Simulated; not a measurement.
`C[B](F)[SnH3]` + `C#C[Se]C` → `C[Se]B(C)F` + `C#[C][SnH3]`  (redistribution)

Computed with an electronic-structure code on PBE0-D4/def2-TZVP structures; ΔE is electronic, products minus reactants. CBS: MP2 limit from def2 TZ/QZ plus the TZ coupled-cluster correction, frozen cores. DFT in def2-TZVPP. def2 core potentials past Kr. For Se, Sn outer-core shells are correlated without core-valence functions, which leaves a few kJ/mol of doubt a bond. Scalar relativity is left out up to krypton. One conformer a species, not always the lowest.

```json
{"level": "PBE-D4", "ΔE (kJ/mol)": "-113.6", "difference from CCSD(T)/CBS": "18.3"}
{"level": "B2PLYP", "ΔE (kJ/mol)": "-127.0", "difference from CCSD(T)/CBS": "4.9"}
{"level": "r2SCAN", "ΔE (kJ/mol)": "-125.3", "difference from CCSD(T)/CBS": "6.6"}
{"level": "MP2/def2-TZVPP", "ΔE (kJ/mol)": "-135.7", "difference from CCSD(T)/CBS": "-3.8"}
{"level": "CCSD/def2-TZVPP", "ΔE (kJ/mol)": "-134.1", "difference from CCSD(T)/CBS": "-2.2"}
{"level": "CCSD(T)/def2-TZVPP", "ΔE (kJ/mol)": "-134.1", "difference from CCSD(T)/CBS": "-2.2"}
{"level": "HF/def2-QZVPP", "ΔE (kJ/mol)": "-138.0", "difference from CCSD(T)/CBS": "-6.1"}
{"level": "HF/CBS(def2)", "ΔE (kJ/mol)": "-137.9", "difference from CCSD(T)/CBS": "-6.0"}
{"level": "MP2/CBS(def2)", "ΔE (kJ/mol)": "-133.6", "difference from CCSD(T)/CBS": "-1.7"}
{"level": "CCSD/CBS(def2)", "ΔE (kJ/mol)": "-131.9", "difference from CCSD(T)/CBS": "0.0"}
{"level": "CCSD(T)/CBS", "ΔE (kJ/mol)": "-131.9", "difference from CCSD(T)/CBS": "0"}
```

Largest T1 diagnostic among the species: 0.014.

From PBE to PBE0 (25 % exact exchange), in def2-TZVPP and without D4, ΔE moves by −7.6 kJ/mol.

CCSD(T)/CBS has its own doubt, a few kJ/mol and more with outer-core shells, so smaller differences from it don't rank the levels.

Wall-clock times of runs on species here (7 to 11 atoms): PBE-D4/def2-TZVPP single point (4 runs), 1.5 to 4.6 s each on 2 to 4 threads; CCSD(T)/def2-QZVPP single point, 14 s on one NVIDIA H100 GPU, with 2 threads; MP2/def2-QZVPP single point (3 runs), 13 to 51 s each on 2 to 4 threads; PBE0-D4/def2-TZVP vibrational analysis (3 runs), 55 s to 5.4 min each on 2 to 4 threads. They ran on Arm Neoverse V1 or Arm Neoverse V2 (where recorded). Some hosts and some GPUs were shared, so the times are rough. The program was a development build.
